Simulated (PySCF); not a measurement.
Isomers of C4H12N2OSi, mass 132.072 u with the commonest isotopes. Method: PBE0/pcSseg-1 in PySCF (dipole) on a GFN2-xTB geometry, gas phase. One conformer each, none proved a minimum here; rigid rotors.

Problem. Order these by rotational constant B, largest first.
A. `[CH3:1][CH:2]([CH3:3])[NH:4][SiH2:5][NH:6][CH:7]=[O:8]` with C1–C2–N4–Si5 -84°, C2–N4–Si5–N6 -175°, N4–Si5–N6–C7 175°, Si5–N6–C7–O8 2°
B. `[CH3:1]/[CH:2]=[N:3]\[Si@H:4]([NH2:5])[O:6][CH2:7][CH3:8]` with C2–N3–Si4–N5 -118°, N3–Si4–N5–H -165° and 59°, N3–Si4–O6–C7 51°, Si4–O6–C7–C8 172°
C. `[CH2:1]=[N:2][NH:3][Si@@H:4]([CH3:5])[O:6][CH2:7][CH3:8]` with C1–N2–N3–Si4 174°, N2–N3–Si4–C5 54°, N3–Si4–O6–C7 -177°, Si4–O6–C7–C8 162°
D. `[CH3:1][CH:2]([CH3:3])[Si@H:4]([NH2:5])[C:6]([NH2:7])=[O:8]` with C1–C2–Si4–N5 -178°, C2–Si4–N5–H -176° and 51°, C2–Si4–C6–N7 89°, Si4–C6–N7–H -177° and 1°

Solution. D (1336 MHz), B (876.7 MHz), C (809.3 MHz), A (688.4 MHz).

Problem. Order these by rotational constant A, largest first.
A. `[CH2:1]=[N:2][NH:3][Si@@H:4]([CH3:5])[O:6][CH2:7][CH3:8]` with C1–N2–N3–Si4 174°, N2–N3–Si4–C5 54°, N3–Si4–O6–C7 -177°, Si4–O6–C7–C8 162°
B. `[CH3:1][CH:2]([CH3:3])[NH:4][SiH2:5][NH:6][CH:7]=[O:8]` with C1–C2–N4–Si5 -84°, C2–N4–Si5–N6 -175°, N4–Si5–N6–C7 175°, Si5–N6–C7–O8 2°
C. `[CH3:1]/[CH:2]=[N:3]\[Si@H:4]([NH2:5])[O:6][CH2:7][CH3:8]` with C2–N3–Si4–N5 -118°, N3–Si4–N5–H -165° and 59°, N3–Si4–O6–C7 51°, Si4–O6–C7–C8 172°
D. `[CH3:1][CH:2]([CH3:3])[Si@H:4]([NH2:5])[C:6]([NH2:7])=[O:8]` with C1–C2–Si4–N5 -178°, C2–Si4–N5–H -176° and 51°, C2–Si4–C6–N7 89°, Si4–C6–N7–H -177° and 1°
E. `[CH3:1][CH2:2][CH2:3][Si@H:4]([NH2:5])[NH:6][CH:7]=[O:8]` with C1–C2–C3–Si4 180°, C2–C3–Si4–N5 50°, C3–Si4–N5–H 59° and -166°, C3–Si4–N6–C7 175°, Si4–N6–C7–O8 -1°

Solution. B (5015 MHz), E (3629 MHz), A (3175 MHz), C (2894 MHz), D (1934 MHz).

Problem. Order these by rotational constant C, smallest first.
A. `[CH2:1]=[N:2][NH:3][Si@@H:4]([CH3:5])[O:6][CH2:7][CH3:8]` with C1–N2–N3–Si4 174°, N2–N3–Si4–C5 54°, N3–Si4–O6–C7 -177°, Si4–O6–C7–C8 162°
B. `[CH3:1][CH:2]([CH3:3])[Si@H:4]([NH2:5])[C:6]([NH2:7])=[O:8]` with C1–C2–Si4–N5 -178°, C2–Si4–N5–H -176° and 51°, C2–Si4–C6–N7 89°, Si4–C6–N7–H -177° and 1°
C. `[CH3:1]/[CH:2]=[N:3]\[Si@H:4]([NH2:5])[O:6][CH2:7][CH3:8]` with C2–N3–Si4–N5 -118°, N3–Si4–N5–H -165° and 59°, N3–Si4–O6–C7 51°, Si4–O6–C7–C8 172°
D. `[CH3:1][CH:2]([CH3:3])[NH:4][SiH2:5][NH:6][CH:7]=[O:8]` with C1–C2–N4–Si5 -84°, C2–N4–Si5–N6 -175°, N4–Si5–N6–C7 175°, Si5–N6–C7–O8 2°

Solution. D (648.5 MHz), A (693.6 MHz), C (756.7 MHz), B (1115 MHz).

| SMILES | point group | Ia (u·Å²) | Ib (u·Å²) | Ic (u·Å²) | κ | μa (D) | μb (D) | μc (D) |
| --- | --- | --- | --- | --- | --- | --- | --- | --- |
| CC(C)[Si@H](N)C(N)=O | C1 | 261.31 | 378.33 | 453.37 | -0.46 | 0.82 | 3.95 | 1.40 |
| C=NN[Si@@H](C)OCC | C1 | 159.18 | 624.44 | 728.65 | -0.91 | 1.74 | 0.54 | 0.30 |
| CC(C)N[SiH2]NC=O | C1 | 100.77 | 734.09 | 779.36 | -0.98 | 2.91 | 2.35 | 2.19 |
| C/C=N\[Si@H](N)OCC | C1 | 174.65 | 576.45 | 667.87 | -0.89 | 1.96 | 0.49 | 0.01 |
| CCC[Si@H](N)NC=O | C1 | 139.27 | 613.50 | 666.51 | -0.95 | 2.65 | 1.15 | 0.04 |

Cost: 5 timed runs behind this (PBE0/pcSseg-1 NMR shielding; inputs of 20 atoms) took 20 to 32 s of wall time each (median 32 s), on one thread of AMD EPYC 9B45 or Arm Neoverse V2. The hosts were shared, so the times are rough.
